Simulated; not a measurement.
Ac III, configuration [Rn] 7p1 (not the ground configuration).

Calculated with a radial shooting solver on a logarithmic mesh with Libxc functionals: Dirac Kohn-Sham, BLYP, spin-unpolarised, spherical densities, point nucleus; open shells fill j = l - 1/2 first.

Energy parts (Ry):
| part | energy |
|---|---|
| total | -51573.1495 |
| kinetic | 62211.1256 |
| electron-nucleus | -132159.6054 |
| Hartree | 19278.0926 |
| exchange-correlation | -902.7622 |

Orbitals (lengths in bohr, moments of r in powers of bohr; r(max) is where P^2 peaks):
orbital  occ.  eigenvalue (Ry)      <r>    r(max)      <r^2>   <1/r>
1s1/2       2        -7858.109  0.01431  0.008600  0.0002867   116.1
2s1/2       2        -1449.961  0.05940   0.05100   0.004250   29.12
2p1/2       2        -1396.399  0.04832   0.03671   0.002950   29.01
2p3/2       4        -1157.363  0.05814   0.04527   0.004120   21.93
3s1/2       2        -362.2779   0.1546    0.1438    0.02749   10.62
3p1/2       2        -338.0263   0.1455    0.1334    0.02479   10.52
3p3/2       4        -283.4432   0.1632    0.1504    0.03097   8.649
3d3/2       4        -244.6868   0.1410    0.1160    0.02335   8.552
3d5/2       6        -233.4323   0.1463    0.1206    0.02500   8.163
4s1/2       2        -90.78780   0.3374    0.3208     0.1287   4.541
4p1/2       2        -79.99140   0.3365    0.3172     0.1290   4.428
4p3/2       4        -66.00732   0.3724    0.3507     0.1576   3.784
4d3/2       4        -48.70827   0.3710    0.3393     0.1587   3.600
4d5/2       6        -46.11773   0.3820    0.3491     0.1680   3.464
4f5/2       6        -23.44649   0.3761    0.2999     0.1666   3.180
4f7/2       8        -22.79410   0.3817    0.3042     0.1714   3.129
5s1/2       2        -20.30967   0.7145    0.6747     0.5709   1.984
5p1/2       2        -16.24952   0.7477    0.6975     0.6281   1.869
5p3/2       4        -13.10775   0.8280    0.7698     0.7698   1.634
5d3/2       4         -7.20585   0.9448    0.8439      1.015   1.403
5d5/2       6         -6.75157   0.9744    0.8686      1.080   1.353
6s1/2       2         -4.03771    1.594     1.462      2.835  0.8299
6p1/2       2         -2.90177    1.787     1.606      3.582  0.7321
6p3/2       4         -2.39016    2.006     1.796      4.514  0.6408
7p1/2       1         -0.84804    4.301     3.954      20.57  0.2941
7p3/2       0         -0.76071    4.710     4.376      24.64  0.2677

The highest occupied level is 7p1/2 at -11.538 eV. Summed over all electrons, <r^2> = 73.14 bohr^2, which gives a Langevin (diamagnetic) susceptibility term of -57.9 x 10^-6 cm^3/mol. The density falls to 0.001 e/bohr^3 at r = 4.76 bohr.

Cost: the run behind this took 0.16 s of wall time on one thread (processor not recorded).
